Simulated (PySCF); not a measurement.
## Ac(56+): ionisation energy

Ac(56+) [Ar] 3d10 4s2 4p3 [4p1/2^2 4p3/2^1, M_J = 3/2] → Ac(57+) [Ar] 3d10 4s2 4p2 [4p1/2^2, M_J = 0], as a difference of total energies. All numbers are calculated (PySCF 2.14, the two-component X2C-1e Hamiltonian, in an uncontracted even-tempered set (16 s from 9.2 bohr⁻², ratio 2.8; 14 p from 12 bohr⁻², ratio 2.8; 8 d from 21 bohr⁻², ratio 2.8; 4 f from 51 bohr⁻², ratio 3)). Correlated levels: [Ne] frozen; the 78 highest virtual spinors dropped. "Screened" scales the spin-orbit matrix elements by Boettger's factors to mimic the two-electron term; Breit and QED terms are absent.

```json
{"method": "GHF (spin-free)", "ionisation energy (eV)": "3553.6"}
{"method": "GMP2 (spin-free)", "ionisation energy (eV)": "3554.5"}
{"method": "GHF (screened spin-orbit)", "ionisation energy (eV)": "3472.5"}
{"method": "GMP2 (screened spin-orbit)", "ionisation energy (eV)": "3473.5"}
```

Breit and QED terms and the two-electron picture change are absent.

The spin-free rows relax to the high-spin LS determinant and lack the spin-orbit shift.

The labels give the starting determinants; with spin-orbit coupling the two ends relaxed to ⟨J²⟩ = 3.75, ⟨L²⟩ = 2.70, ⟨S²⟩ = 1.57 and ⟨J²⟩ = 0.00, ⟨L²⟩ = 1.43, ⟨S²⟩ = 1.43.

For comparison: 3479 ± 5 eV (theoretical estimate listed by NIST; NIST Atomic Spectra Database, ionization energies).
